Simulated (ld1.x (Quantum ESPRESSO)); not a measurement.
**Pseudopotential generation for No: PAW, PBE, scalar-relativistic.**

* Element: nobelium (No)
* Generator: ld1.x (Quantum ESPRESSO) 7.5
* Type: PAW
* Functional: PBE
* Relativity: scalar-relativistic
* Frozen core: [Xe] 4f14 5d10
* Valence charge: 24
* Reference configuration: 5f14 6s2 6p6 6d0 7s1 7p1
* Partial waves: 6s (bound): rcut 2.05, rcutus 2.45 bohr; 7s (bound): rcut 2.05, rcutus 2.45 bohr; 6p (bound): rcut 2.10, rcutus 2.70 bohr; 7p (bound): rcut 2.10, rcutus 2.70 bohr; 6d (bound, empty): rcut 3.55, rcutus 4.35 bohr; 6d channel at 3.7 Ry: rcut 3.55, rcutus 4.35 bohr; 5f (bound): rcut 1.50, rcutus 1.60 bohr; 5f channel at 1 Ry: rcut 1.50, rcutus 1.60 bohr
* Local potential: all-electron potential smoothed inside 1.25 bohr (lloc = -1)
* Core correction: Bessel-smoothed model core, default radius (core density twice the valence density)
* Augmentation charge: PSQ, inside the norm-conserving radii

What the tests gave:

- Ghost test: ghost state, extra bound levels that the all-electron valence spectrum of the same l lacks: d at -6.4 eV (s, p not tested); a true bound ghost makes a file unfit for plane-wave use (spherical-Bessel basis up to 400 Ry, 20 bohr box)
- Configuration tests: test run stopped at test 5 of 7 (negative rho)
- Lowest eigenvalue of the overlap operator: -0.60 (p channel); it is negative, so in a basis up to 400 Ry S is not positive definite and the file is unfit for use
- Density cutoff estimated by the generator: 266 Ry

Note: ghost state, extra bound levels that the all-electron valence spectrum of the same l lacks: d at -6.4 eV (s, p not tested). A true bound ghost makes a file unfit for plane-wave use. Its overlap operator is not positive definite in a basis up to 400 Ry (lowest eigenvalue s -0.09, p -0.60), so the file is unfit for use: the generalised eigenproblem breaks down once the basis is large enough, and its test numbers describe a broken file.

Generation and tests took about 4 s on one core of a shared server CPU.
